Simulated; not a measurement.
A short molecular-dynamics run on C₂H₆OSSi (`CC1(O)[SiH2]S1`).

```yaml
crystal:
  periodic: [false, false, false]
  atoms:
    - {symbol: C, position_ang: [-1.355926, -0.183697, 0.523601]}
    - {symbol: C, position_ang: [0.097103, 0.139110, 0.333481]}
    - {symbol: O, position_ang: [0.426609, 1.217916, 1.137769]}
    - {symbol: Si, position_ang: [1.009755, -0.261026, -1.237742]}
    - {symbol: S, position_ang: [1.255326, -1.368588, 0.520208]}
    - {symbol: H, position_ang: [-1.555728, -0.418526, 1.572327]}
    - {symbol: H, position_ang: [-1.655540, -1.032714, -0.089619]}
    - {symbol: H, position_ang: [-1.957157, 0.685984, 0.245897]}
    - {symbol: H, position_ang: [1.367369, 1.402058, 1.057694]}
    - {symbol: H, position_ang: [0.324339, -0.883363, -2.395455]}
    - {symbol: H, position_ang: [2.109249, 0.645846, -1.647559]}
basis:
  gaussian: {orbitals: "6-31G*"}
hamiltonian: {xc: {name: revPBE}, dispersion: d3bjatm}
md: {timestep: 1 fs, n_steps: 50, ensemble: nvt_nose_hoover, temperature: 500, initial_velocities: maxwell_boltzmann, seed: 201}
```

```sh
$ dft run in.yaml --threads 4 --pin off --events-out ev --progress --plain --max-ram 10444MiB
```

| step | time (fs) | potential energy (eV) | kinetic (eV) | T (K) | conserved (eV) |
| --- | --- | --- | --- | --- | --- |
| 0 | 0.0 | -22926.1614 | 0.5817 | 500 | -22925.5798 |
| 1 | 1.0 | -22926.1652 | 0.5872 | 505 | -22925.5780 |
| 2 | 2.0 | -22926.0909 | 0.5183 | 446 | -22925.5727 |
| 3 | 3.0 | -22926.0158 | 0.4461 | 383 | -22925.5697 |
| 4 | 4.0 | -22925.9852 | 0.4146 | 356 | -22925.5706 |
| 5 | 5.0 | -22925.9854 | 0.4113 | 354 | -22925.5741 |
| 6 | 6.0 | -22925.9669 | 0.3921 | 337 | -22925.5750 |
| 7 | 7.0 | -22925.9262 | 0.3567 | 307 | -22925.5697 |
| 8 | 8.0 | -22925.9341 | 0.3634 | 312 | -22925.5710 |
| 9 | 9.0 | -22925.9710 | 0.3933 | 338 | -22925.5783 |
| 10 | 10.0 | -22925.9381 | 0.3615 | 311 | -22925.5773 |
| 11 | 11.0 | -22925.8423 | 0.2718 | 234 | -22925.5714 |
| 12 | 12.0 | -22925.7694 | 0.2028 | 174 | -22925.5676 |
| 13 | 13.0 | -22925.7764 | 0.2083 | 179 | -22925.5693 |
| 14 | 14.0 | -22925.8367 | 0.2627 | 226 | -22925.5753 |
| 15 | 15.0 | -22925.8632 | 0.2866 | 246 | -22925.5783 |
| 16 | 16.0 | -22925.8198 | 0.2495 | 214 | -22925.5723 |
| 17 | 17.0 | -22925.7886 | 0.2210 | 190 | -22925.5698 |
| 18 | 18.0 | -22925.8018 | 0.2291 | 197 | -22925.5753 |
| 19 | 19.0 | -22925.7886 | 0.2168 | 186 | -22925.5747 |
| 20 | 20.0 | -22925.7477 | 0.1804 | 155 | -22925.5705 |
| 21 | 21.0 | -22925.7369 | 0.1716 | 148 | -22925.5688 |
| 22 | 22.0 | -22925.7832 | 0.2162 | 186 | -22925.5709 |
| 23 | 23.0 | -22925.8536 | 0.2822 | 243 | -22925.5759 |
| 24 | 24.0 | -22925.8754 | 0.3018 | 259 | -22925.5787 |
| 25 | 25.0 | -22925.8179 | 0.2507 | 215 | -22925.5729 |
| 26 | 26.0 | -22925.7654 | 0.2027 | 174 | -22925.5689 |
| 27 | 27.0 | -22925.7741 | 0.2074 | 178 | -22925.5733 |
| 28 | 28.0 | -22925.7887 | 0.2226 | 191 | -22925.5734 |
| 29 | 29.0 | -22925.7990 | 0.2361 | 203 | -22925.5708 |
| 30 | 30.0 | -22925.8383 | 0.2765 | 238 | -22925.5705 |
| 31 | 31.0 | -22925.9118 | 0.3488 | 300 | -22925.5726 |
| 32 | 32.0 | -22925.9854 | 0.4200 | 361 | -22925.5762 |
| 33 | 33.0 | -22926.0044 | 0.4388 | 377 | -22925.5777 |
| 34 | 34.0 | -22925.9552 | 0.3971 | 341 | -22925.5715 |
| 35 | 35.0 | -22925.9280 | 0.3753 | 323 | -22925.5675 |
| 36 | 36.0 | -22925.9761 | 0.4182 | 360 | -22925.5740 |
| 37 | 37.0 | -22926.0145 | 0.4558 | 392 | -22925.5762 |
| 38 | 38.0 | -22926.0019 | 0.4479 | 385 | -22925.5732 |
| 39 | 39.0 | -22925.9776 | 0.4270 | 367 | -22925.5713 |
| 40 | 40.0 | -22925.9711 | 0.4210 | 362 | -22925.5723 |
| 41 | 41.0 | -22925.9675 | 0.4160 | 358 | -22925.5753 |
| 42 | 42.0 | -22925.9256 | 0.3745 | 322 | -22925.5764 |
| 43 | 43.0 | -22925.8390 | 0.2951 | 254 | -22925.5704 |
| 44 | 44.0 | -22925.7984 | 0.2602 | 224 | -22925.5658 |
| 45 | 45.0 | -22925.8616 | 0.3166 | 272 | -22925.5739 |
| 46 | 46.0 | -22925.9205 | 0.3722 | 320 | -22925.5786 |
| 47 | 47.0 | -22925.8974 | 0.3539 | 304 | -22925.5752 |
| 48 | 48.0 | -22925.8319 | 0.2943 | 253 | -22925.5708 |
| 49 | 49.0 | -22925.7900 | 0.2552 | 219 | -22925.5691 |
| 50 | 50.0 | -22925.7965 | 0.2609 | 224 | -22925.5712 |

Velocities are drawn at the set temperature; a run this short doesn't reach equilibrium.

Frames (Å, forces in eV/Å):

```xyz
11
time=0.0 fs
C    -1.356   -0.184    0.524   -0.235   -0.030    0.007
C     0.097    0.139    0.333   -0.042    0.113   -0.023
O     0.427    1.218    1.138   -0.766    0.512    0.550
Si    1.010   -0.261   -1.238    0.069    0.160   -0.632
S     1.255   -1.369    0.520    0.448   -0.825    0.504
H    -1.556   -0.419    1.572   -0.070   -0.076    0.351
H    -1.656   -1.033   -0.090   -0.111   -0.278   -0.200
H    -1.957    0.686    0.246   -0.208    0.292   -0.105
H     1.367    1.402    1.058    0.818    0.100   -0.125
H     0.324   -0.883   -2.395   -0.116   -0.142   -0.243
H     2.109    0.646   -1.648    0.213    0.174   -0.085
11
time=3.0 fs
C    -1.365   -0.188    0.526   -0.078   -0.044   -0.211
C     0.125    0.119    0.351   -0.810    0.531   -0.025
O     0.415    1.240    1.155    2.022    0.516   -0.151
Si    1.019   -0.256   -1.258   -0.041   -0.089   -1.446
S     1.246   -1.373    0.524    0.616   -0.637    0.324
H    -1.558   -0.443    1.568   -0.049    0.199    0.582
H    -1.710   -1.087   -0.025    0.256    0.404   -0.295
H    -1.954    0.714    0.250    0.083   -0.359    0.030
H     1.418    1.483    1.045   -2.070   -0.643    0.162
H     0.295   -0.977   -2.461    0.556    0.569    0.820
H     2.159    0.680   -1.709   -0.484   -0.446    0.210
11
time=6.0 fs
C    -1.375   -0.194    0.527    0.322   -0.360    0.883
C     0.148    0.102    0.368   -1.484    0.971   -0.051
O     0.411    1.264    1.172   -1.000   -0.965   -0.245
Si    1.027   -0.252   -1.282   -0.149   -0.272   -0.917
S     1.238   -1.379    0.529    0.742   -0.420    0.120
H    -1.563   -0.451    1.606    0.117    0.511   -0.374
H    -1.744   -1.110    0.014    0.399    0.554   -0.384
H    -1.947    0.716    0.256    0.020   -0.335    0.002
H     1.328    1.518    1.043    0.992    0.144   -0.152
H     0.310   -1.026   -2.462    0.571    0.687    0.844
H     2.171    0.679   -1.754   -0.531   -0.516    0.275
11
time=9.0 fs
C    -1.382   -0.201    0.535    1.171    0.020    1.192
C     0.159    0.093    0.384   -1.689    1.203   -0.298
O     0.404    1.283    1.188   -0.992   -1.425   -0.465
Si    1.036   -0.249   -1.308   -0.343   -0.274    0.906
S     1.232   -1.387    0.534    0.793   -0.175   -0.081
H    -1.560   -0.418    1.618    0.036    0.286   -0.316
H    -1.746   -1.091    0.019    0.204   -0.094   -0.545
H    -1.940    0.694    0.261   -0.244    0.222   -0.175
H     1.308    1.563    1.028    1.006    0.165   -0.156
H     0.370   -1.021   -2.397   -0.051    0.079   -0.128
H     2.142    0.638   -1.777    0.110   -0.007    0.066
11
time=12.0 fs
C    -1.380   -0.208    0.550    1.142    0.733   -0.179
C     0.159    0.091    0.398   -1.421    1.223   -0.590
O     0.392    1.295    1.200    1.979   -0.619   -1.131
Si    1.043   -0.246   -1.332   -0.460   -0.030    2.895
S     1.228   -1.395    0.538    0.751    0.117   -0.270
H    -1.555   -0.363    1.610   -0.210   -0.238    0.579
H    -1.729   -1.076   -0.018    0.186   -0.158   -0.122
H    -1.950    0.685    0.253   -0.005    0.061   -0.121
H     1.359    1.616    1.004   -1.960   -0.831    0.436
H     0.424   -1.011   -2.346   -0.807   -0.801   -1.318
H     2.124    0.597   -1.795    0.802    0.544   -0.179
11
time=15.0 fs
C    -1.372   -0.211    0.564    0.426    0.797   -0.617
C     0.149    0.099    0.408   -0.941    1.143   -0.637
O     0.388    1.303    1.208   -0.740   -1.643   -0.650
Si    1.049   -0.243   -1.347   -0.661   -0.412    2.260
S     1.227   -1.402    0.542    0.639    0.437   -0.455
H    -1.565   -0.325    1.641   -0.151   -0.428    0.026
H    -1.695   -1.072   -0.064    0.243    0.179    0.567
H    -1.960    0.680    0.235    0.292   -0.251    0.068
H     1.279    1.610    1.010    0.823    0.122   -0.112
H     0.418   -1.058   -2.392   -0.272   -0.138   -0.460
H     2.166    0.596   -1.825    0.342    0.194    0.010
11
time=18.0 fs
C    -1.359   -0.207    0.574    0.095    0.618    0.104
C     0.132    0.115    0.414   -0.200    0.874   -0.599
O     0.381    1.302    1.211   -1.065   -1.631   -0.530
Si    1.053   -0.242   -1.356   -0.635   -0.773    1.100
S     1.227   -1.409    0.545    0.496    0.720   -0.630
H    -1.588   -0.323    1.672    0.095   -0.348   -0.775
H    -1.643   -1.058   -0.067    0.002   -0.185    0.482
H    -1.949    0.658    0.221    0.054    0.082    0.054
H     1.261    1.611    1.007    1.207    0.275   -0.191
H     0.390   -1.117   -2.477    0.418    0.743    0.665
H     2.235    0.610   -1.854   -0.467   -0.374    0.320
11
time=21.0 fs
C    -1.346   -0.199    0.585   -0.089    0.409   -0.260
C     0.114    0.137    0.415    0.678    0.392   -0.688
O     0.369    1.293    1.212    2.130   -0.071   -1.025
Si    1.055   -0.243   -1.361   -0.598   -0.801    1.033
S     1.228   -1.413    0.546    0.364    0.904   -0.755
H    -1.604   -0.350    1.648    0.107   -0.199   -0.043
H    -1.590   -1.059   -0.031   -0.231   -0.530    0.019
H    -1.933    0.644    0.212   -0.280    0.339   -0.022
H     1.326    1.629    0.993   -1.920   -0.833    0.519
H     0.393   -1.117   -2.512    0.495    0.839    0.844
H     2.269    0.596   -1.857   -0.656   -0.448    0.379
11
time=24.0 fs
C    -1.334   -0.189    0.593   -0.843   -0.183   -1.349
C     0.100    0.162    0.411    1.190   -0.220   -0.839
O     0.367    1.282    1.207   -0.266   -0.435   -0.182
Si    1.055   -0.247   -1.362   -0.635   -0.552    2.060
S     1.230   -1.415    0.545    0.255    0.979   -0.808
H    -1.611   -0.394    1.621    0.085    0.047    0.730
H    -1.555   -1.099    0.010   -0.171    0.133   -0.006
H    -1.939    0.652    0.202   -0.159   -0.127    0.154
H     1.262    1.589    1.016    0.691    0.156   -0.041
H     0.435   -1.049   -2.480   -0.013    0.221    0.105
H     2.250    0.546   -1.829   -0.133   -0.020    0.176
11
time=27.0 fs
C    -1.328   -0.179    0.593   -1.444   -0.920   -0.509
C     0.094    0.186    0.401    1.183   -0.892   -1.078
O     0.363    1.270    1.202   -0.716    0.004    0.301
Si    1.053   -0.252   -1.357   -0.618   -0.112    3.542
S     1.233   -1.415    0.542    0.176    0.922   -0.800
H    -1.609   -0.432    1.643    0.383    0.512   -0.142
H    -1.534   -1.129    0.050   -0.148    0.525   -0.132
H    -1.958    0.652    0.205   -0.081   -0.341    0.224
H     1.254    1.560    1.036    1.379    0.437   -0.144
H     0.473   -0.965   -2.443   -0.789   -0.699   -1.151
H     2.223    0.495   -1.786    0.675    0.565   -0.110
11
time=30.0 fs
C    -1.332   -0.176    0.589   -0.851   -0.828    0.332
C     0.097    0.203    0.384    0.695   -1.318   -1.227
O     0.357    1.258    1.197    2.737    1.573    0.101
Si    1.049   -0.257   -1.341   -0.563   -0.230    2.611
S     1.237   -1.412    0.537    0.141    0.730   -0.730
H    -1.575   -0.429    1.659    0.376    0.577   -0.415
H    -1.528   -1.121    0.077   -0.275   -0.023   -0.486
H    -1.987    0.626    0.226   -0.241    0.032    0.027
H     1.338    1.560    1.048   -1.971   -0.618    0.368
H     0.453   -0.931   -2.491   -0.463   -0.315   -0.525
H     2.246    0.488   -1.750    0.415    0.421   -0.055
11
time=33.0 fs
C    -1.341   -0.179    0.587   -0.062   -0.311   -0.479
C     0.105    0.211    0.357   -0.159   -1.177   -0.878
O     0.364    1.253    1.194    0.297    0.712    0.349
Si    1.043   -0.264   -1.318   -0.169   -0.233    0.575
S     1.241   -1.407    0.530    0.117    0.472   -0.565
H    -1.512   -0.380    1.647    0.036    0.116    0.419
H    -1.544   -1.113    0.066   -0.279   -0.232   -0.330
H    -2.034    0.602    0.249   -0.076    0.197   -0.069
H     1.290    1.519    1.085    0.514    0.201    0.001
H     0.394   -0.922   -2.580    0.271    0.400    0.825
H     2.301    0.515   -1.718   -0.489   -0.145    0.152
11
time=36.0 fs
C    -1.352   -0.184    0.581    0.010   -0.151   -0.850
C     0.112    0.211    0.325   -0.767   -0.616   -0.140
O     0.372    1.252    1.192   -0.944    0.023    0.067
Si    1.037   -0.271   -1.293    0.233    0.033   -0.547
S     1.245   -1.401    0.521    0.090    0.149   -0.296
H    -1.443   -0.320    1.663   -0.187   -0.246    0.215
H    -1.583   -1.119    0.030   -0.061    0.220    0.343
H    -2.086    0.592    0.268    0.395    0.007   -0.002
H     1.287    1.493    1.124    1.549    0.435   -0.134
H     0.355   -0.883   -2.606    0.482    0.491    1.181
H     2.318    0.531   -1.674   -0.800   -0.345    0.163
11
time=39.0 fs
C    -1.363   -0.190    0.570    0.351    0.214    0.245
C     0.113    0.206    0.291   -1.038   -0.014    0.771
O     0.377    1.252    1.191    2.273    0.531   -0.442
Si    1.032   -0.278   -1.269    0.420    0.296   -0.627
S     1.249   -1.394    0.511    0.070   -0.241    0.059
H    -1.391   -0.279    1.692   -0.345   -0.398   -0.768
H    -1.629   -1.112    0.019    0.054    0.024    0.458
H    -2.107    0.584    0.286    0.433    0.123   -0.063
H     1.385    1.497    1.153   -2.049   -0.584   -0.080
H     0.353   -0.804   -2.536    0.130    0.081    0.487
H     2.271    0.521   -1.617   -0.298   -0.033   -0.041
11
time=42.0 fs
C    -1.370   -0.195    0.560    0.898    0.632    0.339
C     0.107    0.201    0.262   -1.195    0.444    1.731
O     0.392    1.254    1.187   -0.350   -0.413   -0.696
Si    1.028   -0.284   -1.246    0.657    0.557    0.185
S     1.254   -1.388    0.502    0.065   -0.632    0.471
H    -1.367   -0.272    1.666   -0.421   -0.434   -0.239
H    -1.671   -1.104    0.044    0.027   -0.442    0.070
H    -2.093    0.589    0.298    0.120    0.383   -0.199
H     1.344    1.460    1.173    0.285   -0.057   -0.230
H     0.359   -0.721   -2.431   -0.728   -0.610   -1.100
H     2.201    0.511   -1.564    0.643    0.572   -0.331
11
time=45.0 fs
C    -1.372   -0.195    0.552    0.521    0.482   -0.553
C     0.092    0.200    0.246   -1.005    0.637    2.294
O     0.405    1.254    1.179   -2.064   -0.852   -0.817
Si    1.025   -0.288   -1.223    0.727    0.750   -0.845
S     1.259   -1.383    0.494    0.125   -1.015    0.887
H    -1.379   -0.301    1.624   -0.346   -0.267    0.842
H    -1.709   -1.128    0.077    0.200    0.037   -0.106
H    -2.066    0.622    0.294    0.074    0.086   -0.149
H     1.336    1.419    1.174    1.768    0.206   -0.260
H     0.310   -0.684   -2.407   -0.565   -0.558   -0.946
H     2.180    0.545   -1.537    0.565    0.495   -0.347
11
time=48.0 fs
C    -1.371   -0.192    0.541   -0.258    0.086    0.535
C     0.071    0.202    0.246   -0.345    0.521    2.135
O     0.409    1.250    1.167    1.674   -0.146   -0.664
Si    1.025   -0.291   -1.203    0.463    1.115   -2.954
S     1.265   -1.382    0.488    0.233   -1.337    1.222
H    -1.419   -0.351    1.638   -0.169    0.199   -0.131
H    -1.730   -1.148    0.101    0.351    0.529   -0.313
H    -2.033    0.663    0.278    0.038   -0.337   -0.003
H     1.437    1.389    1.154   -2.137   -0.366   -0.224
H     0.217   -0.692   -2.456    0.478   -0.051    0.519
H     2.201    0.618   -1.538   -0.328   -0.213   -0.122
11
time=50.0 fs
C    -1.370   -0.189    0.535   -0.529    0.003    1.371
C     0.055    0.206    0.255    0.218    0.316    1.694
O     0.415    1.246    1.157    0.972   -0.154   -0.480
Si    1.026   -0.290   -1.194    0.220    1.341   -3.455
S     1.268   -1.382    0.486    0.285   -1.445    1.350
H    -1.456   -0.378    1.649   -0.020    0.454   -0.710
H    -1.729   -1.140    0.103    0.270    0.346   -0.556
H    -2.009    0.676    0.266   -0.168   -0.308    0.017
H     1.424    1.354    1.129   -1.434   -0.155   -0.166
H     0.172   -0.702   -2.473    0.837    0.110    0.947
H     2.205    0.661   -1.547   -0.649   -0.509   -0.013
```

It took 47 s on 4 threads of an Arm Neoverse V2 on a shared host, with 0.49 GiB of host memory at the peak.
